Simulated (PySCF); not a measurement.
# Telling isomers of C5H15NSi3 apart by NMR

PySCF 2.14.0 with density-fitted response routines calculation with GFN2-xTB geometry and NMR shieldings at PBE0/pcSseg-1/GIAO; in vacuum, a single conformation, fast rotation and ring inversion assumed for equivalent nuclei, non-relativistic.

Shifts are taken against calculated references (same method and geometry level): TMS for $^{1}$H, $^{13}$C. Where no couplings were computed, multiplicities follow the n + 1 count of equivalent neighbours, and m marks all less simple cases (inequivalent or close neighbours, rings, F or P nearby). Shifts are as computed. Against solution values, carbons near 30 ppm lie about +3 ppm off and those near 130 ppm about +5 ppm. Of 1309 compounds with measured shifts, 239 miss one by over three times the rms of a fit or turn the order of signals round; such compounds aren't used in these exercises. OH and NH positions are gas-phase values without hydrogen bonding to other molecules.

(1) Tabulate the signals of `C#C[C@@](C)([SiH2]C)N([SiH3])[SiH3]`, `C/C=C\[Si@@H]1CC[SiH2][SiH2]N1`, `C=C(C)[C@]1(N([SiH3])[SiH3])C[SiH2]1` and their relative energies.

(2) What is the quickest way to tell C/C=C\[Si@@H]1CC[SiH2][SiH2]N1 from C=C(C)[C@]1(N([SiH3])[SiH3])C[SiH2]1?

(3) What is the quickest way to tell C#C[C@@](C)([SiH2]C)N([SiH3])[SiH3] from C=C(C)[C@]1(N([SiH3])[SiH3])C[SiH2]1?

(4) What is the quickest way to tell C#C[C@@](C)([SiH2]C)N([SiH3])[SiH3] from C/C=C\[Si@@H]1CC[SiH2][SiH2]N1?

Answers

(1) 
```json
{"SMILES": "C#C[C@@](C)([SiH2]C)N([SiH3])[SiH3]", "carbon types": "2×C 1×CH 2×CH3", "δC": "92.3, 85.8, 42.5, 30.4, -7.5", "δH": "4.84 (s, 6H), 4.50 (m, 1H), 4.26 (m, 1H), 2.31 (s, 1H), 1.84 (s, 3H), 0.27 (m, 3H)", "E rel. (kcal/mol)": "64.2"}
{"SMILES": "C/C=C\\[Si@@H]1CC[SiH2][SiH2]N1", "carbon types": "2×CH 2×CH2 1×CH3", "δC": "154.0, 133.7, 24.1, 13.4, 5.9", "δH": "6.76 (m, 1H), 5.79 (m, 1H), 5.36 (m, 1H), 5.32 (m, 1H), 5.12 (m, 1H), 3.97 (m, 1H), 3.80 (m, 1H), 1.97 (d, 3H), 1.73 (m, 1H), 1.28 (m, 1H), 1.04 (m, 1H), 0.89 (m, 1H), -0.53 (br s, 1H)", "E rel. (kcal/mol)": "0.0"}
{"SMILES": "C=C(C)[C@]1(N([SiH3])[SiH3])C[SiH2]1", "carbon types": "2×C 2×CH2 1×CH3", "δC": "154.6, 114.7, 50.9, 26.2, 9.2", "δH": "5.03 (m, 1H), 4.95 (m, 1H), 4.63 (s, 6H), 3.59 (m, 1H), 2.57 (m, 1H), 2.13 (s, 3H), 1.84 (m, 1H), 0.66 (m, 1H)", "E rel. (kcal/mol)": "58.4"}
```

Energies are electronic energies at PBE0/pcSseg-1 on these geometries, without zero-point or thermal terms, each for the one conformer computed, which needn't be the lowest.

(2) Both give the same number of carbon signals, but DEPT or the intensities differ. The first has an alkene CH at 154.0 ppm, the second a fully substituted alkene carbon (C) at 154.6 ppm. In the proton spectra the most deshielded non-exchanging signals are 6.76 (m, 1H) and 5.03 (m, 1H).

(3) Both give the same number of carbon signals, but DEPT or the intensities differ. The first has a terminal alkyne carbon (CH) at 85.8 ppm, the second a fully substituted alkene carbon (C) at 154.6 ppm. Their most deshielded carbons lie at 92.3 and 154.6 ppm.

(4) Both give the same number of carbon signals, but DEPT or the intensities differ. The first has an alkyne carbon (C) at 92.3 ppm, the second an alkene CH at 154.0 ppm. In the proton spectra the most deshielded non-exchanging signals are 4.84 (s, 6H) and 6.76 (m, 1H).

Run times: 3 timed runs behind this (PBE0/pcSseg-1 NMR shielding; inputs of 24 atoms) needed 67 s to 2.8 min of wall time each, on one thread of various Arm Neoverse and Intel Xeon processors. The hosts were shared, so the times are rough.
